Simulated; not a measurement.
Q: Coulomb parameter of the 4f shell of neutral samarium in the model configuration [Xe] 4f4.5 6s2 6p1.5, as a second difference U = [E(n + 0.5) + E(n - 0.5) - 2 E(n)] / (0.5)^2 with all orbitals relaxed. "Bare": the charge of the atom changes with n. "Screened": the 6p shell takes up the change at fixed total charge, which measures U(4f,4f) + U(6p,6p) - 2 U(4f,6p). All-electron calculation, scalar-relativistic Kohn-Sham, LDA (Slater exchange, Perdew-Wang correlation), spin-unpolarised, spherical densities, point nucleus. Program: a radial shooting solver on a logarithmic mesh with Libxc functionals. Estimate both.

A: U(bare) = 15.158 eV, U(screened by 6p) = 9.371 eV, against the Slater integral F0(4f,4f) = 28.625 eV with frozen orbitals. The step up makes a negative ion, whose loosely bound charge lowers the bare value.

Timing: 5 timed runs behind this took 0.1 to 0.13 s of wall time each (median 0.11 s), on one thread (processor not recorded).
